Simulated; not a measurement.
Born–Oppenheimer molecular dynamics of F₄GeH₃P (9 atoms, charge 0, multiplicity 1). It starts at the highest image of a converged band. Of that band: The profile has 2 maxima (images 3, 5) with wells between them (image 4): this band takes more than one step, which may be the mechanism or a detour left from its start path. A structure lower than the first end lies on the path between it and the top, so the climb from that side starts below the end, which may itself be a saddle point or a shallow side well. Neighbouring images differ by up to 1.6 eV, so the band resolves the path poorly. A vibrational analysis at the climbing image gives one clearly imaginary mode, 875i cm⁻¹: a first-order saddle point.

These are results of RKS BLYP-D4/def2-SVP, not measurements.

| Quantity | Value |
| --- | --- |
| ensemble | NVE (velocity Verlet) |
| time step | 0.5 fs |
| steps asked | 200 |
| starting velocities drawn for | 100 K |
| seed | 2449 |

Frames 2.5 fs apart, positions in Å, forces in eV/Å.

Velocities at 45 fs (Å/ps):

```
Ge 3.07 2.14 0.42
F 0.44 -2.95 -8.04
F 0.97 -3.43 1.14
F -1.15 1.05 -1.68
F -3.06 1.79 2.04
P -6.19 -3.20 2.27
H 26.94 1.59 2.87
H 23.22 19.19 -0.07
H -28.41 -9.88 20.29
```

```xyz
9
Properties=species:S:1:pos:R:3:forces:R:3 time_fs=45 energy_less_start_eV=-0.311 T=444
Ge -0.267 -0.069 0.102 1.15 0.60 -0.26
F 0.029 1.015 1.544 -0.04 -0.45 -0.51
F 1.365 -0.644 0.126 0.38 -0.27 -0.03
F -0.524 1.200 -1.050 -0.18 0.14 -0.23
F -0.927 -1.452 -0.800 -0.08 0.21 0.41
P -2.600 -0.372 1.634 -1.76 -0.82 -0.79
H -2.556 -0.001 0.217 -0.27 0.10 0.54
H -1.768 -1.503 1.405 0.15 -0.27 0.25
H -1.621 0.497 2.055 0.66 0.75 0.60
9
Properties=species:S:1:pos:R:3:forces:R:3 time_fs=47.5 energy_less_start_eV=-0.378 T=518
Ge -0.259 -0.063 0.103 1.06 0.41 -0.62
F 0.030 1.007 1.523 -0.09 -0.30 -0.21
F 1.368 -0.653 0.129 0.37 -0.28 -0.06
F -0.527 1.203 -1.055 -0.14 0.07 -0.18
F -0.935 -1.447 -0.794 -0.03 0.28 0.46
P -2.617 -0.381 1.639 -1.33 -0.93 -0.64
H -2.497 0.007 0.239 -0.34 0.23 0.37
H -1.706 -1.464 1.413 0.00 -0.22 0.33
H -1.671 0.498 2.125 0.50 0.72 0.55
9
Properties=species:S:1:pos:R:3:forces:R:3 time_fs=50 energy_less_start_eV=-0.456 T=604
Ge -0.250 -0.057 0.103 0.94 0.12 -1.06
F 0.031 0.998 1.501 -0.07 -0.03 0.18
F 1.372 -0.663 0.131 0.35 -0.26 -0.09
F -0.531 1.206 -1.060 -0.11 0.00 -0.13
F -0.942 -1.441 -0.787 0.01 0.35 0.50
P -2.637 -0.391 1.642 -0.07 -0.41 0.32
H -2.458 0.029 0.283 -0.31 0.38 -0.05
H -1.646 -1.436 1.441 -0.28 0.02 0.37
H -1.694 0.538 2.226 -0.47 -0.16 -0.04
9
Properties=species:S:1:pos:R:3:forces:R:3 time_fs=52.5 energy_less_start_eV=-0.473 T=622
Ge -0.240 -0.051 0.103 0.84 -0.21 -1.52
F 0.031 0.989 1.481 -0.06 0.25 0.63
F 1.377 -0.674 0.134 0.30 -0.24 -0.12
F -0.535 1.209 -1.065 -0.08 -0.07 -0.08
F -0.950 -1.434 -0.778 0.04 0.41 0.55
P -2.657 -0.403 1.647 0.55 -0.04 1.02
H -2.438 0.073 0.325 -0.22 0.42 -0.28
H -1.601 -1.408 1.491 -0.44 0.15 0.29
H -1.744 0.570 2.325 -0.94 -0.68 -0.47
9
Properties=species:S:1:pos:R:3:forces:R:3 time_fs=55 energy_less_start_eV=-0.554 T=712
Ge -0.230 -0.045 0.101 0.74 -0.51 -1.96
F 0.032 0.981 1.462 -0.08 0.52 1.08
F 1.383 -0.685 0.136 0.24 -0.21 -0.15
F -0.539 1.212 -1.071 -0.04 -0.12 -0.05
F -0.958 -1.426 -0.768 0.04 0.44 0.60
P -2.675 -0.414 1.653 0.32 0.12 0.85
H -2.430 0.141 0.352 -0.16 0.23 -0.03
H -1.582 -1.372 1.557 -0.33 0.08 0.12
H -1.845 0.565 2.398 -0.73 -0.55 -0.45
9
Properties=species:S:1:pos:R:3:forces:R:3 time_fs=57.5 energy_less_start_eV=-0.625 T=790
Ge -0.219 -0.040 0.098 0.66 -0.75 -2.31
F 0.032 0.974 1.446 -0.11 0.76 1.50
F 1.390 -0.697 0.137 0.17 -0.16 -0.17
F -0.543 1.215 -1.077 0.00 -0.16 -0.02
F -0.966 -1.417 -0.755 0.02 0.42 0.63
P -2.694 -0.425 1.661 -0.56 -0.08 0.00
H -2.432 0.221 0.378 -0.13 -0.10 0.36
H -1.581 -1.332 1.629 -0.01 -0.12 -0.06
H -1.989 0.530 2.446 -0.06 0.19 0.08
9
Properties=species:S:1:pos:R:3:forces:R:3 time_fs=60 energy_less_start_eV=-0.622 T=788
Ge -0.207 -0.035 0.092 0.63 -0.88 -2.47
F 0.031 0.970 1.436 -0.12 0.92 1.77
F 1.398 -0.710 0.138 0.08 -0.10 -0.19
F -0.547 1.216 -1.083 0.05 -0.19 0.00
F -0.973 -1.406 -0.741 -0.03 0.36 0.63
P -2.713 -0.437 1.668 -1.25 -0.43 -0.66
H -2.442 0.297 0.424 -0.04 -0.32 0.46
H -1.581 -1.298 1.699 0.26 -0.18 -0.17
H -2.136 0.505 2.500 0.42 0.81 0.65
9
Properties=species:S:1:pos:R:3:forces:R:3 time_fs=62.5 energy_less_start_eV=-0.682 T=853
Ge -0.195 -0.031 0.085 0.66 -0.82 -2.38
F 0.031 0.968 1.431 -0.13 0.93 1.80
F 1.406 -0.723 0.138 -0.01 -0.03 -0.21
F -0.552 1.218 -1.089 0.09 -0.21 0.02
F -0.981 -1.394 -0.725 -0.10 0.26 0.59
P -2.735 -0.449 1.675 -1.00 -0.16 -0.02
H -2.454 0.354 0.496 0.11 -0.28 0.19
H -1.568 -1.273 1.758 0.19 0.04 -0.22
H -2.263 0.523 2.587 0.18 0.27 0.23
9
Properties=species:S:1:pos:R:3:forces:R:3 time_fs=65 energy_less_start_eV=-0.708 T=882
Ge -0.182 -0.028 0.076 0.76 -0.58 -2.02
F 0.030 0.970 1.431 -0.16 0.77 1.59
F 1.413 -0.736 0.138 -0.09 0.04 -0.23
F -0.555 1.219 -1.095 0.13 -0.22 0.03
F -0.988 -1.381 -0.706 -0.20 0.12 0.51
P -2.759 -0.462 1.682 -0.55 0.17 1.10
H -2.458 0.396 0.579 0.26 -0.04 -0.22
H -1.544 -1.246 1.805 -0.07 0.32 -0.22
H -2.378 0.556 2.687 -0.09 -0.59 -0.54
9
Properties=species:S:1:pos:R:3:forces:R:3 time_fs=67.5 energy_less_start_eV=-0.728 T=905
Ge -0.169 -0.025 0.065 0.87 -0.21 -1.46
F 0.028 0.974 1.436 -0.19 0.49 1.19
F 1.421 -0.749 0.137 -0.15 0.11 -0.25
F -0.559 1.219 -1.101 0.18 -0.20 0.02
F -0.997 -1.368 -0.686 -0.30 -0.05 0.41
P -2.784 -0.474 1.690 -0.36 0.26 1.41
H -2.448 0.435 0.650 0.26 0.08 -0.35
H -1.523 -1.200 1.839 -0.24 0.41 -0.15
H -2.497 0.557 2.757 -0.07 -0.89 -0.82
9
Properties=species:S:1:pos:R:3:forces:R:3 time_fs=70 energy_less_start_eV=-0.819 T=1005
Ge -0.155 -0.022 0.053 0.96 0.22 -0.82
F 0.026 0.979 1.446 -0.22 0.15 0.70
F 1.428 -0.761 0.135 -0.18 0.18 -0.27
F -0.562 1.218 -1.107 0.23 -0.16 -0.01
F -1.006 -1.355 -0.665 -0.39 -0.23 0.31
P -2.809 -0.486 1.702 -0.35 0.25 0.65
H -2.424 0.477 0.702 0.05 -0.10 -0.09
H -1.516 -1.131 1.864 -0.18 0.25 -0.01
H -2.619 0.507 2.780 0.10 -0.55 -0.46
9
Properties=species:S:1:pos:R:3:forces:R:3 time_fs=72.5 energy_less_start_eV=-0.855 T=1045
Ge -0.140 -0.019 0.040 0.99 0.61 -0.19
F 0.023 0.985 1.457 -0.23 -0.20 0.19
F 1.435 -0.773 0.132 -0.19 0.23 -0.28
F -0.564 1.217 -1.113 0.27 -0.11 -0.05
F -1.017 -1.343 -0.643 -0.45 -0.38 0.24
P -2.835 -0.497 1.714 -0.39 -0.12 -0.70
H -2.397 0.513 0.749 -0.25 -0.31 0.19
H -1.519 -1.048 1.889 0.02 -0.01 0.17
H -2.736 0.427 2.779 0.23 0.29 0.44
```

Of the whole run (100 fs, mean temperature of the second half 994 K): The conserved energy stayed within 0.04 meV per atom of its start (net change -0.031 meV per atom), so the integration is sound. The kinetic energy rose, since the run started high on the potential surface and went downhill. It ends in pieces (F4Ge + H3P), so much of that is their flight and rotation, not heat. A run of 0.1 ps of so small a system gives no equilibrium averages. The orbitals stay closed-shell, which can raise the energy where a bond breaks towards radicals; this wasn't checked here.

Time of the run: 4.4 min on 4 threads of Arm Neoverse V2, on a shared host, peak memory 0.19 GiB.
